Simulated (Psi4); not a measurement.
The Psi4 input:
```
memory 2 GB

molecule mol {
0 2
  C     1.274992    0.320263    0.118606
  C     0.099091   -0.448930   -0.322039
  C    -1.217253    0.123934    0.189649
  H     2.261869   -0.004125   -0.148030
  H     1.164059    1.216803    0.694388
  H     0.073189   -0.493377   -1.422404
  H     0.195780   -1.495648    0.003741
  H    -1.229333    0.132314    1.277163
  H    -2.057554   -0.472014   -0.159490
  H    -1.348993    1.144447   -0.162661
}

set basis def2-tzvpd
set reference uhf
set freeze_core true

energy('mp2')
print_variables()
```

Q: Predict the SCF-reference <S^2> from Psi4 1.11 with MP2/def2-TZVPD.

A: 0.763

Q: Give the MP2 correlation energy at the level MP2/def2-TZVPD.

A: -0.4870 Eh

Q: What number of basis functions does MP2/def2-TZVPD give?

A: 174

Q: What is the computed nuclear repulsion energy (MP2/def2-TZVPD)?

A: 76.4318 Eh

Q: Predict the total energy from MP2/def2-TZVPD.

A: -118.1633 Eh

These values belong to the state on which the SCF converged, which isn't shown to be the lowest.
